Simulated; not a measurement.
Harmonic frequencies (cm⁻¹) at PBE0-D4/def2-TZVP from the program: 73, 80, 90, 114, 119, 158, 181, 262, 274, 506, 509, 567, 590, 658, 706, 731, 756, 905, 1010, 1010, 1212, 1215, 1442, 1444, 1448, 1452, 1840, 2269, 2287, 2292, 3027, 3027, 3099, 3100, 3114, 3114.

Task: Which molecule is it?
A. `[CH3][GaH-]([CH3])[OH2+]`
B. `[CH3][GaH-]([CH3])[PH3+]`
C. `[CH3][AlH-]([CH3])[AsH3+]`
D. `[CH3][In-]([CH3])([NH3+])[F]`

Result: C.

Wall times of runs on species here: PBE0-D4/def2-TZVP vibrational analysis (4 runs), 2.3 to 4.5 min each. They ran on 4 threads of various Arm Neoverse and Intel Xeon processors. Shared hosts; development build.
